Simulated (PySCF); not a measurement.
C8H8F2.
Atom-mapped SMILES: `[F:1][CH:2]([F:3])[C:4]1=[CH:5][CH:6]=[CH:7][C:8]12[CH2:9][CH2:10]2` (hydrogens: H11 on C2; H12 on C5; H13 on C6; H14 on C7; H15, H16 on C9; H17, H18 on C10)

Method: PBE0-D3(BJ)/def2-SVP geometry optimisation, gas phase in PySCF; density fitting, grid level 1; the optimiser is geomeTRIC in internal coordinates, started from a GFN2-xTB structure with every atom displaced at random (about 0.01 Å).

Step 0: E = -13833.7141 eV
```
atom  x, y, z in Å  |  force x, y, z in eV/Å
F1      1.3491   -0.5108    2.2840   -0.402   0.275  -0.109
C2      1.7932   -0.2679    1.0158    0.856  -0.277   0.506
F3      2.1365   -1.4988    0.5462    0.051  -0.052  -0.272
C4      0.8256    0.3979    0.1430   -1.352  -0.802   0.191
C5      0.9463    1.5755   -0.4952    0.915   0.701   0.121
C6     -0.2445    1.8873   -1.2359    0.023   0.342  -0.281
C7     -1.1183    0.8814   -1.0633   -0.922  -0.334  -0.152
C8     -0.5295   -0.1254   -0.1871    0.138  -0.369   0.481
C9     -0.8390   -1.6096   -0.3510   -0.045  -0.055  -0.268
C10    -1.4052   -0.9212    0.8114   -0.076   0.381  -0.799
H11     2.7114    0.3286    1.1199    0.151   0.055  -0.088
H12     1.8242    2.2144   -0.4369    0.169   0.135  -0.039
H13    -0.4004    2.7802   -1.8338    0.013   0.136  -0.066
H14    -2.1290    0.8046   -1.4776    0.133  -0.003   0.016
H15    -0.0149   -2.3036   -0.2307    0.286  -0.056   0.166
H16    -1.4890   -1.8573   -1.1846   -0.224  -0.033  -0.181
H17    -0.9797   -1.0890    1.7753    0.455  -0.121   0.812
H18    -2.4642   -0.6743    0.8148   -0.169   0.077  -0.039
```

Q: Estimate the geometry and energy of step 1. (The exact step hangs on the optimiser's Hessian estimate; all steps are aligned on step 0, rigid shifts and turns removed.)

A: E = -13833.7923 eV, largest force 0.477 eV/Å
```
atom  x, y, z in Å  |  force x, y, z in eV/Å
F1      1.3189   -0.3927    2.2950    0.108  -0.118   0.088
C2      1.8062   -0.2664    1.0298   -0.413   0.171  -0.165
F3      2.1080   -1.5203    0.6016    0.052  -0.053   0.075
C4      0.7963    0.3795    0.1491    0.285   0.024  -0.002
C5      0.9608    1.5724   -0.4812   -0.072  -0.070   0.012
C6     -0.2425    1.8891   -1.2316   -0.048   0.035   0.000
C7     -1.1416    0.8897   -1.0558    0.088   0.009  -0.021
C8     -0.5480   -0.1338   -0.1815   -0.081   0.011   0.028
C9     -0.8497   -1.6177   -0.3845    0.028  -0.044  -0.011
C10    -1.3944   -0.9405    0.8047    0.092   0.017   0.142
H11     2.7378    0.3181    1.0778    0.071   0.003   0.014
H12     1.8521    2.1993   -0.4323    0.035   0.011   0.009
H13    -0.3861    2.7893   -1.8293   -0.002   0.004  -0.017
H14    -2.1380    0.8153   -1.4889   -0.066  -0.003  -0.011
H15    -0.0009   -2.2918   -0.2643    0.011  -0.009   0.011
H16    -1.5222   -1.8568   -1.2107   -0.011  -0.007  -0.021
H17    -0.9265   -1.1259    1.7772   -0.060   0.016  -0.118
H18    -2.4578   -0.6946    0.8391   -0.016   0.005  -0.013
```

The energy changes by -0.0782 eV. The first-order estimate −F·Δx gives -0.1872 eV and the mean of the old and new forces, exact on a quadratic surface, -0.0781 eV. The step makes an angle of 71° with the force vector and moves no atom by more than 0.122 Å.

What follows is the cost of the whole optimisation. Hardware: one thread of an Arm Neoverse N1, no GPU, shared host. Cost: 2.9 min wall, 0.81 GiB resident at most.
